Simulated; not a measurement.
`COB(O)S`, relaxed with RKS PBE-D4/def2-SVP in the Gaussian-basis code of the program from a rough embedded geometry. The force threshold is 0.03 eV/Å; the program also tests the step.

Charge 0, multiplicity 1.

Start:

```xyz
10

C     0.033   -0.385    1.466
O    -0.604   -0.776    0.336
B    -0.096    0.006   -0.795
O     0.958   -0.508   -1.669
S    -0.990    1.592   -1.324
H    -0.115    0.751    1.689
H     1.157   -0.535    1.389
H    -0.324   -0.903    2.320
H     1.840   -0.121   -1.229
H    -1.858    0.880   -2.184
```

```json
{"step": "1", "energy (eV)": "-16706.3242", "largest force (eV/Å)": "3.043", "largest move (Å)": "0.000"}
{"step": "2", "energy (eV)": "-16706.7761", "largest force (eV/Å)": "1.723", "largest move (Å)": "0.166"}
{"step": "3", "energy (eV)": "-16706.9661", "largest force (eV/Å)": "1.276", "largest move (Å)": "0.161"}
{"step": "4", "energy (eV)": "-16707.1044", "largest force (eV/Å)": "0.761", "largest move (Å)": "0.195"}
{"step": "5", "energy (eV)": "-16707.2383", "largest force (eV/Å)": "1.061", "largest move (Å)": "0.191"}
{"step": "6", "energy (eV)": "-16707.3982", "largest force (eV/Å)": "0.974", "largest move (Å)": "0.195"}
{"step": "7", "energy (eV)": "-16707.5964", "largest force (eV/Å)": "0.924", "largest move (Å)": "0.200"}
{"step": "8", "energy (eV)": "-16707.7896", "largest force (eV/Å)": "0.798", "largest move (Å)": "0.195"}
{"step": "9", "energy (eV)": "-16707.9641", "largest force (eV/Å)": "0.646", "largest move (Å)": "0.200"}
{"step": "10", "energy (eV)": "-16708.1008", "largest force (eV/Å)": "0.482", "largest move (Å)": "0.200"}
{"step": "11", "energy (eV)": "-16708.1949", "largest force (eV/Å)": "0.526", "largest move (Å)": "0.200"}
{"step": "12", "energy (eV)": "-16708.2279", "largest force (eV/Å)": "0.334", "largest move (Å)": "0.194"}
{"step": "13", "energy (eV)": "-16708.2655", "largest force (eV/Å)": "0.165", "largest move (Å)": "0.200"}
{"step": "14", "energy (eV)": "-16708.2679", "largest force (eV/Å)": "0.183", "largest move (Å)": "0.116"}
{"step": "15", "energy (eV)": "-16708.2687", "largest force (eV/Å)": "0.171", "largest move (Å)": "0.021"}
{"step": "16", "energy (eV)": "-16708.2716", "largest force (eV/Å)": "0.019", "largest move (Å)": "0.044"}
{"step": "17", "energy (eV)": "-16708.2724", "largest force (eV/Å)": "0.079", "largest move (Å)": "0.062"}
{"step": "18 (rejected)", "energy (eV)": "-16708.2719", "largest force (eV/Å)": "0.212", "largest move (Å)": "0.090"}
{"step": "19", "energy (eV)": "-16708.2732", "largest force (eV/Å)": "0.035", "largest move (Å)": "0.044"}
{"step": "20 (rejected)", "energy (eV)": "-16708.2732", "largest force (eV/Å)": "0.124", "largest move (Å)": "0.098"}
{"step": "21", "energy (eV)": "-16708.2735", "largest force (eV/Å)": "0.050", "largest move (Å)": "0.048"}
{"step": "22 (rejected)", "energy (eV)": "-16708.2726", "largest force (eV/Å)": "0.122", "largest move (Å)": "0.048"}
{"step": "23", "energy (eV)": "-16708.2740", "largest force (eV/Å)": "0.016", "largest move (Å)": "0.024"}
{"step": "24", "energy (eV)": "-16708.2742", "largest force (eV/Å)": "0.024", "largest move (Å)": "0.025"}
{"step": "25", "energy (eV)": "-16708.2743", "largest force (eV/Å)": "0.046", "largest move (Å)": "0.033"}
{"step": "26", "energy (eV)": "-16708.2744", "largest force (eV/Å)": "0.037", "largest move (Å)": "0.007"}
{"step": "27", "energy (eV)": "-16708.2746", "largest force (eV/Å)": "0.011", "largest move (Å)": "0.026"}
```

End:

```xyz
10

C    -0.087   -0.304    1.673
O     0.339   -0.860    0.444
B     0.204   -0.215   -0.749
O     0.666   -0.882   -1.854
S    -0.577    1.469   -0.774
H    -1.172   -0.056    1.662
H     0.478    0.621    1.925
H     0.092   -1.051    2.472
H     0.552   -0.388   -2.681
H    -0.496    1.665   -2.118
```

It took 25 s on 4 threads of a server CPU on a shared host, with 0.17 GiB of host memory at the peak.
